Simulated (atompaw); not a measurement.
## Pseudopotential generation for P: PAW (atompaw), PBE, non-relativistic.

```json
{"Element": "phosphorus", "Generator": "atompaw 4.2.0.5", "Type": "PAW", "Functional": "PBE", "Relativity": "non-relativistic", "Frozen core": "[Ne]", "Valence charge": "5", "Reference configuration": "3s1 3p4", "Partial waves": "3s (bound): rc 1.45 bohr; 3s channel at -0.5 Ry: rc 1.55 bohr; 3p (bound): rc 1.55 bohr; 3p channel at -0.05 Ry: rc 1.55 bohr", "Local potential": "bessel scheme, radius 1.30 bohr", "Core correction": "smooth core density matched at 1.55 bohr", "Augmentation charge": "gaussian compensation charge, radius 1.35 bohr; PAW radius 1.55 bohr; waves and projectors: custom rrkj gramschmidtortho"}
```

All-electron outer shells of the reference configuration (PBE, non-relativistic, ld1.x):

| shell | level (eV) | outermost node (bohr) | outermost maximum (bohr) |
| --- | --- | --- | --- |
| 2p | -126.01 | – | 0.36 |
| 3s | -14.59 | 0.66 | 1.58 |
| 3p | -6.08 | 0.64 | 1.81 |

Calculated quality:

```
Cutoffs needed                                           : 12 Ry and 21 Ry (the cutoffs (Ry, on a coarse ladder) from which the occupation-weighted sum of valence levels, in a spherical-Bessel basis at the reference potential, stays within 10 and 1 mRy of its value at 400 Ry)
Ghost test                                               : no extra level below or beside the all-electron valence levels (s, p, d, f tested) (spherical-Bessel basis up to 400 Ry, 20 bohr box)
Lowest eigenvalue of the overlap operator                : 0.07 (s channel)
Overlap eigenvalues printed by atompaw (projector basis) : 0.445, 0.97, 2.77, 5.3
Warning                                                  : the pseudo core plus compensation charge is negative at some radii, so no UPF file was written
Share of each valence orbital outside the PAW sphere     : 3s 64 %, 3p 77 %
```

Generation and tests took about 0.32 s on one core of a shared server CPU.
